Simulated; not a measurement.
Question: Excited configurations of the fermium ion Fm+: one electron is placed in a higher orbital outside [Rn] 5f12. The ground configuration is [Rn] 5f12 7s1. Calculated with a radial shooting solver on a logarithmic mesh with Libxc functionals: Dirac Kohn-Sham, BLYP, spin-unpolarised, spherical densities, finite nucleus; open shells are shared between the two j in proportion to 2j + 1; Fermi nuclear charge, rms radius 5.89 fm (estimated from 0.836 A^(1/3) + 0.57 fm). Excitation = E - E(ground); binding = E(ion) - E, where the ion is the core of charge +2; n* = 2/sqrt(2 binding) in atomic units, and the quantum defect is n - n*. Eigenvalue and <r> are those of j = l + 1/2.

| outer orbital | excitation (eV) | binding (eV) | n* | quantum defect | eigenvalue (eV) | <r> (bohr) |
|---|---|---|---|---|---|---|
| 6d | 3.411 | 9.350 | 2.413 | 3.587 | -5.619 | 3.271 |
| 6f | 9.351 | 3.410 | 3.995 | 2.005 | -2.341 | 8.781 |
| 7p | 4.450 | 8.312 | 2.559 | 4.441 | -5.690 | 4.973 |

Estimate the row for 7d.

Answer: excitation (eV) 8.240; binding (eV) 4.522; n* 3.469; quantum defect 3.531; eigenvalue (eV) -3.311; <r> (bohr) 7.882. The Delta-SCF ionisation energy is 12.761 eV (NIST Atomic Spectra Database: 12.4 eV, semi-empirical). Self-interaction in the functional shifts the binding energies and quantum defects, so they are the method's values and not measured ones. Spin polarisation and multiplet splitting are left out, so open shells lie too high by an amount that depends on their filling. Sharing an open shell by 2j + 1 raises it above the true ground level by a part of the spin-orbit splitting, which enters the differences from NIST.

Beside tabulated values, note that spin-unpolarised runs miss the spin-polarisation part of the exchange energy of open shells.

Timing: 6 timed runs behind this needed 0.19 to 0.28 s of wall time each (median 0.2 s), on one thread (processor not recorded).
